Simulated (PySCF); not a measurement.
A side-by-side comparison of computed properties.

First species: C3H6F2O3Si.
Atom-mapped SMILES: `[F:1][CH:2]([F:3])[O:4][C@H:5]1[CH2:6][O:7][SiH2:8][O:9]1` (hydrogens: H10 on C2; H11 on C5; H12, H13 on C6; H14, H15 on Si8)

Cartesian coordinates in Å at the GFN2-xTB level; atoms count from 1:
```
atom  x, y, z in Å
F1     2.1761    2.0510    1.3358
C2     1.8023    1.2475    0.3346
F3     2.9517    0.7800   -0.2239
O4     1.0626    0.2372    0.8472
C5     0.3470   -0.5154   -0.1226
C6    -0.5238   -1.5185    0.6599
O7    -1.8255   -1.0194    0.6880
Si8   -2.0308    0.2733   -0.2893
O9    -0.4736    0.2942   -0.8633
H10    1.2807    1.8448   -0.4342
H11    1.0656   -1.0096   -0.7921
H12   -0.1410   -1.6074    1.6781
H13   -0.5198   -2.4951    0.1695
H14   -2.8544   -0.0145   -1.4472
H15   -2.3217    1.4600    0.4951
```

Second species: C3H8O3Si.
SMILES with atom numbers: `[OH:1][SiH:2]1[O:3][CH2:4][CH2:5][CH2:6][O:7]1` (hydrogens: H8 on O1; H9 on Si2; H10, H11 on C4; H12, H13 on C5; H14, H15 on C6)

Levels: B3LYP/def2-SVPD for HOMO energy, LUMO energy, HOMO–LUMO gap and static isotropic polarisability; TDDFT B3LYP/def2-SVPD for lowest singlet excitation; TDA B3LYP/def2-SVPD for lowest triplet excitation (Tamm–Dancoff). Geometries: GFN2-xTB. Each species is one conformer at its optimised geometry, gas phase, non-relativistic unless stated; the electronic structure was computed with PySCF and density fitting.

Values for the first species:

| Quantity | Value |
| --- | --- |
| HOMO energy | -8.40 eV |
| LUMO energy | -0.43 eV |
| HOMO–LUMO gap | 7.97 eV |
| Lowest singlet excitation | 6.85 eV |
| Lowest triplet excitation (Tamm–Dancoff) | 6.56 eV |
| Static isotropic polarisability | 69.7 au |

(1) Estimate the same properties for the second species, and the change in each.

Answers

(1) 
```tsv
property	first	second	second less first
HOMO energy	-8.40 eV	-7.97 eV	+0.43 eV
LUMO energy	-0.43 eV	0.19 eV	+0.62 eV
HOMO–LUMO gap	7.97 eV	8.16 eV	+0.19 eV
lowest singlet excitation	6.85 eV	7.32 eV	+0.47 eV
lowest triplet excitation (Tamm–Dancoff)	6.56 eV	7.20 eV	+0.64 eV
static isotropic polarisability	69.7 au	66.8 au	-2.9 au
```

On the first: The polarisability is 10.32 Å³ as a volume (1 au = 0.148185 Å³), or 0.87 au for each of the 80 electrons. No computed singlet falls in the visible range (750 to 380 nm, 1.65 to 3.26 eV); S1 lies 3.59 eV above its blue end.

On the second: In wavenumbers S1 is 59000 cm⁻¹ (1 eV = 8065.54 cm⁻¹). The vertical singlet–triplet gap S1 − T1 is 0.12 eV (TDDFT singlet less Tamm–Dancoff triplet; S1: HOMO→LUMO, weight 0.81; T1: HOMO→LUMO, weight 0.56, beside HOMO→LUMO+1, weight 0.41).

Time and hardware: of two timed runs behind this (TDDFT B3LYP/def2-SVPD; inputs of 15 atoms), the shorter took 56 s of wall time and the longer 65 s, on one thread of Arm Neoverse N1 (where recorded). Some hosts were shared, so the times are rough.
